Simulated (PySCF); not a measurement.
Molecule: `InChI=1S/C4H6Se/c1-2-3-4-5/h1,5H,3-4H2`.

Bonds (- single, = double, # triple, : aromatic): C1#C2, C2-C3, C3-C4, C4-Se5. C1 carries H6; C3 carries H7, H8; C4 carries H9, H10; Se5 carries H11.

Frames of a GFN2-xTB Langevin trajectory at 400 K; GIAO PBE0/pcSseg-1 shieldings in PySCF 2.14.0 with density-fitted response routines, gas phase, non-relativistic; equivalent atoms averaged within each frame.

Scale: TMS for 13C (σref 186.93) and 1H (σref 31.72); 77Se (σref 1758.31) vs Me2Se (reference shieldings calculated alike). The references are static minima.

How do the shifts (ppm) fluctuate along the trajectory?

Answers


```csv
time (fs),C2,C1,C3,C4,Se5,H9/H10,H7/H8,H6,H11
250,102.6,79.9,32.4,31.5,-140,3.29,3.21,2.96,2.70
425,86.5,78.8,27.8,25.6,92,3.01,3.36,2.77,4.12
625,92.7,81.0,39.9,26.6,-46,2.95,4.23,1.61,1.97
800,98.0,81.3,31.1,34.7,-71,3.52,3.32,2.54,2.25
1000,92.6,82.5,26.0,33.5,-42,3.88,3.05,1.30,3.73
mean of frames,94.5,80.7,31.4,30.4,-41,3.33,3.43,2.24,2.95
standard deviation,6.1,1.4,5.4,4.1,84,0.38,0.46,0.74,0.93
```

5 frames give an uncertainty of the mean of about the standard deviation over 2.2 at best, since frames this close in time may not be independent; classical motion lacks zero-point vibration, and the reference would need the same averaging.

Run times: 4 timed runs behind this (PBE0/pcSseg-1 NMR shielding; inputs of 11 atoms) took 5.7 to 5.9 s of wall time each, on one thread of AMD EPYC 9R45. The hosts were shared with other jobs.
